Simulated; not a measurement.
Compare A (`NC[SiH2]S[SiH3]`) with its isomer B (`N[SiH2]CS[SiH3]`).

Gas-phase electronic energies from the program, PBE0-D4/def2-TZVP geometries. CBS: MP2 limit from def2 TZ/QZ plus the TZ coupled-cluster correction, frozen cores. Functionals use def2-TZVPP. B3LYP here is the variant with VWN-RPA as its local correlation; programs differ in this. One conformer a species, not always the lowest.

**Question.** Which is lower in electronic energy at CCSD(T)/CBS, and by how much? (Best estimate.)

**Answer.** The program gave: B, by 5.1 kcal/mol.

**Question.** Give E(B) − E(A) in kcal/mol with MP2/def2-TZVPP, PBE-D4, B3LYP, PBE0-D4, ωB97M-V, HF/def2-TZVPP, B3LYP-D4. (An estimate is asked.)

**Answer.** The calculation gave: MP2/def2-TZVPP -5.5, PBE-D4 -2.1, B3LYP -5.1, PBE0-D4 -2.8, ωB97M-V -4.7, HF/def2-TZVPP -6.5, B3LYP-D4 -4.6. None reverses the order clearly.

Largest T1 diagnostic: 0.011.

In def2-TZVPP, CCSD(T) changes the Hartree–Fock value by +1.6 kcal/mol (the triples alone add +0.3 kcal/mol) and MP2 changes it by +0.9 kcal/mol.

Wall-clock times of runs on species here (14 atoms): PBE0-D4/def2-TZVPP single point (2 runs), 1.6 to 1.9 s each; PBE0-D4/def2-TZVP relaxation (2 runs), 23 to 42 s each. They ran on one NVIDIA H100 GPU, with 2 threads of AMD EPYC 7R13. The hosts and some GPUs were shared, so the times are rough. The program was a development build.
